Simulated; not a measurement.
Results of a calculation; reference values are marked as such.
Bh IV, 104 electrons, occupied as [Rn] 5f14 6d(up 3, down 1) (spins set by hand, not the high-spin state). Level of theory: scalar-relativistic Kohn-Sham, PBE, spin-polarised, spherical densities, point nucleus (a radial shooting solver on a logarithmic mesh with Libxc functionals).

Normalised radial functions P(r) = r R(r), r in bohr:

r,6p down,5f up,6d down
0.00246,0.0181,0.0000,0.0002
0.002864,0.0227,0.0000,0.0003
0.003334,0.0283,0.0000,0.0005
0.003882,0.0352,0.0000,0.0007
0.004519,0.0437,0.0000,0.0010
0.005219,0.0533,0.0000,0.0014
0.006075,0.0654,0.0001,0.0021
0.007073,0.0796,0.0001,0.0031
0.008234,0.0960,0.0002,0.0045
0.009585,0.1145,0.0004,0.0065
0.01116,0.1347,0.0006,0.0094
0.01299,0.1558,0.0010,0.0135
0.015,0.1753,0.0017,0.0188
0.01747,0.1936,0.0029,0.0263
0.02033,0.2065,0.0048,0.0365
0.02367,0.2106,0.0080,0.0498
0.02756,0.2015,0.0131,0.0667
0.03208,0.1750,0.0211,0.0873
0.03705,0.1310,0.0328,0.1099
0.04313,0.0637,0.0512,0.1356
0.05021,-0.0222,0.0784,0.1607
0.05845,-0.1177,0.1173,0.1810
0.06805,-0.2073,0.1706,0.1905
0.07922,-0.2699,0.2403,0.1824
0.09149,-0.2833,0.3216,0.1526
0.1065,-0.2320,0.4196,0.0943
0.124,-0.1100,0.5213,0.0104
0.1444,0.0636,0.6109,-0.0887
0.168,0.2441,0.6662,-0.1833
0.1956,0.3696,0.6620,-0.2470
0.2259,0.3836,0.5817,-0.2553
0.263,0.2589,0.4037,-0.1934
0.3062,0.0121,0.1337,-0.0626
0.3565,-0.2796,-0.2023,0.1092
0.415,-0.5044,-0.5582,0.2735
0.4831,-0.5602,-0.8765,0.3754
0.5624,-0.4010,-1.1036,0.3729
0.6495,-0.0824,-1.2047,0.2630
0.7562,0.3356,-1.1887,0.0542
0.8803,0.7184,-1.0709,-0.2043
1.025,0.9698,-0.8902,-0.4585
1.193,1.0477,-0.6866,-0.6621
1.389,0.9670,-0.4922,-0.7857
1.604,0.7928,-0.3350,-0.8206
1.867,0.5697,-0.2063,-0.7785
2.174,0.3616,-0.1162,-0.6754
2.531,0.2013,-0.0591,-0.5367
2.946,0.0971,-0.0266,-0.3887
3.43,0.0398,-0.0105,-0.2538
3.961,0.0144,-0.0037,-0.1518
4.611,0.0040,-0.0010,-0.0770
5.368,0.0009,-0.0002,-0.0332
6.249,0.0001,0.0000,-0.0118

6p down: eigenvalue -71.632 eV, 4 radial nodes at r = 0.0484, 0.137, 0.308, 0.670 bohr, <r> = 1.32 bohr, 90 % of the charge inside 1.88 bohr. 5f up: eigenvalue -65.064 eV, 1 radial node at r = 0.326 bohr, <r> = 0.830 bohr, 90 % of the charge inside 1.28 bohr. 6d down: eigenvalue -30.045 eV, 3 radial nodes at r = 0.126, 0.324, 0.782 bohr, <r> = 1.91 bohr, 90 % of the charge inside 2.84 bohr.

The run behind this took 0.49 s (wall time) on one thread (processor not recorded).
